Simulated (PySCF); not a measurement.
# How methods differ on the fine-structure interval of Rn⁴¹⁺

Rn⁴¹⁺ [Kr] 4d9 [4d3/2^4 4d5/2^5, M_J = 5/2] → Rn⁴¹⁺ [Kr] 4d9 [4d3/2^3 4d5/2^6, M_J = 3/2], as a difference of total energies. Computed with PySCF 2.14 in an even-tempered Gaussian basis (16 s from 5 bohr⁻², ratio 2.8; 14 p from 6.5 bohr⁻², ratio 2.8; 9 d from 6.5 bohr⁻², ratio 2.8; 3 f from 29 bohr⁻², ratio 3), with the two-component X2C-1e Hamiltonian. Correlated levels: [Ar] 3d10 frozen; the 90 highest virtual spinors dropped. "Screened" scales the spin-orbit matrix elements by Boettger's factors to mimic the two-electron term; Breit and QED terms are absent.

| method | fine-structure interval (cm⁻¹) |
| --- | --- |
| GHF (screened spin-orbit) | 318760 |
| GMP2 (screened spin-orbit) | 319300 |
| GHF (bare spin-orbit) | 361240 |
